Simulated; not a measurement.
`CCB(S)O[SiH3]` + `[F][GeH]([SH])[Cl]` → `CCB(S)S` + `[F][GeH]([Cl])[O][SiH3]`  (redistribution)

Isolated molecules relaxed with PBE0-D4/def2-TZVP; ΔE leaves out vibrations. CCSD(T)/CBS adds triple-zeta CCSD(T) − MP2 to the extrapolated MP2 energy (def2 sets, frozen cores). Functionals use def2-TZVPP. For Ge outer-core shells are correlated without core-valence functions, which leaves a few kJ/mol of doubt a bond. Scalar relativity is left out up to krypton. Each species was taken in one conformer, which may not be the lowest.

| level | ΔE (kJ/mol) | difference from CCSD(T)/CBS |
| --- | --- | --- |
| PBE-D4 | 45.7 | 5.0 |
| r2SCAN-D4 | 44.1 | 3.4 |
| PBE0-D4 | 45.9 | 5.2 |
| PBE | 46.5 | 5.8 |
| r2SCAN | 44.1 | 3.4 |
| HF/def2-QZVPP | 47.0 | 6.3 |
| SCS-MP2/def2-QZVPP | 36.8 | -3.9 |
| HF/CBS(def2) | 47.0 | 6.3 |
| MP2/CBS(def2) | 37.2 | -3.5 |
| CCSD/CBS(def2) | 42.5 | 1.8 |
| CCSD(T)/CBS | 40.7 | 0 |

Largest T1 diagnostic among the species: 0.012.

In def2-TZVPP, CCSD(T) changes the Hartree–Fock value by −9.1 kJ/mol (the triples alone add −1.8 kJ/mol) and MP2 changes it by −12.6 kJ/mol.

CCSD(T)/CBS has its own doubt, a few kJ/mol and more with outer-core shells, so smaller differences from it don't rank the levels.

Wall times of runs on species here (6 to 15 atoms): PBE-D4/def2-TZVPP single point (4 runs), 2.7 to 3.3 s each on 2 to 4 threads, plus one NVIDIA H100 GPU for one of the runs; PBE0-D4/def2-TZVP vibrational analysis (3 runs), 1.7 to 3.5 min each on 2 to 4 threads. They ran on AMD EPYC 7R13 or Arm Neoverse V1 (where recorded). Some hosts and some GPUs were shared with other jobs. The program was a development build.
